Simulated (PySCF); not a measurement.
Correlation energy of As (arsenic, neutral)

[Ar] 3d10 4s2 4p2 4d1, one real determinant (an excited configuration). All numbers are calculated (PySCF 2.14, scalar relativity through the core potential, in aug-cc-pVTZ-PP with one added diffuse shell each of s, d, f type with ECP10MDF (7s5p5d3f, 68 functions)). Frozen: 3s2 3p6 3d10; 5 electrons correlated.

```csv
level,correlation energy (mhartree)
CCSD,-80.95
(T),-5.63
CCSD(T),-86.58
```

Diagnostics: T1 = 0.063, D1 = 0.1978, largest double amplitude 0.353.

The real determinant used has ⟨L²⟩ near 8 against 12 for a pure F term, so it mixes terms. The outer electron is Rydberg-like, and this basis confines it to a smaller radius and binds it less than a complete one would. T1 exceeds 0.03, a sign that the reference determinant is poor. A double-excitation amplitude exceeds 0.15, a sign of near-degeneracy.

Cost of the coupled-cluster step: about 7 core-seconds, for 5 correlated electrons.

Iterations:

```
CC2 = 0
CCSD nocc = (np.int64(4), np.int64(1)), nmo = (59, 59)
frozen orbitals [[0, 1, 2, 3, 4, 5, 6, 7, 8], [0, 1, 2, 3, 4, 5, 6, 7, 8]]
max_cycle = 100
direct = 0
conv_tol = 1e-08
conv_tol_normt = 1e-06
diis_space = 8
diis_start_cycle = 0
Init t2, MP2 energy = -0.0606621841196845
Init E_corr(UCCSD) = -0.0606621841197716
cycle = 1  E_corr(UCCSD) = -0.0722617522193493  dE = -0.0115995681  norm(t1,t2) = 0.0636405
cycle = 2  E_corr(UCCSD) = -0.0755430311544347  dE = -0.00328127894  norm(t1,t2) = 0.0394392
cycle = 3  E_corr(UCCSD) = -0.0773597216256299  dE = -0.00181669047  norm(t1,t2) = 0.0337938
cycle = 4  E_corr(UCCSD) = -0.0788295929152195  dE = -0.00146987129  norm(t1,t2) = 0.0478217
cycle = 5  E_corr(UCCSD) = -0.0788411738975575  dE = -1.15809823e-05  norm(t1,t2) = 0.0199377
cycle = 6  E_corr(UCCSD) = -0.0798294500746104  dE = -0.000988276177  norm(t1,t2) = 0.0134314
cycle = 7  E_corr(UCCSD) = -0.0798776788745886  dE = -4.82288e-05  norm(t1,t2) = 0.00955013
cycle = 8  E_corr(UCCSD) = -0.0805496925400299  dE = -0.000672013665  norm(t1,t2) = 0.00727204
cycle = 9  E_corr(UCCSD) = -0.0807381330428851  dE = -0.000188440503  norm(t1,t2) = 0.0047838
cycle = 10  E_corr(UCCSD) = -0.0808913235309646  dE = -0.000153190488  norm(t1,t2) = 0.00339619
cycle = 11  E_corr(UCCSD) = -0.0809090027843916  dE = -1.76792534e-05  norm(t1,t2) = 0.00204087
cycle = 12  E_corr(UCCSD) = -0.0809288041622167  dE = -1.98013778e-05  norm(t1,t2) = 0.00102056
cycle = 13  E_corr(UCCSD) = -0.0809459678995506  dE = -1.71637373e-05  norm(t1,t2) = 0.000431397
cycle = 14  E_corr(UCCSD) = -0.0809493029992531  dE = -3.3350997e-06  norm(t1,t2) = 0.000118135
cycle = 15  E_corr(UCCSD) = -0.0809495427769184  dE = -2.39777665e-07  norm(t1,t2) = 8.68105e-05
cycle = 16  E_corr(UCCSD) = -0.0809495127246245  dE = 3.00522939e-08  norm(t1,t2) = 4.38521e-05
cycle = 17  E_corr(UCCSD) = -0.0809493415133038  dE = 1.71211321e-07  norm(t1,t2) = 1.71074e-05
cycle = 18  E_corr(UCCSD) = -0.0809494061129574  dE = -6.45996536e-08  norm(t1,t2) = 3.50891e-06
cycle = 19  E_corr(UCCSD) = -0.0809495522375625  dE = -1.46124605e-07  norm(t1,t2) = 1.90908e-06
cycle = 20  E_corr(UCCSD) = -0.0809496312359943  dE = -7.89984318e-08  norm(t1,t2) = 5.8707e-07
cycle = 21  E_corr(UCCSD) = -0.080949633612842  dE = -2.37684775e-09  norm(t1,t2) = 3.08498e-07
UCCSD converged
E(UCCSD) = -331.0036628632501  E_corr = -0.08094963361284201
UCCSD(T) correction = -0.00562643291697769
```

The reference is one real determinant that mixes LS terms of this configuration.
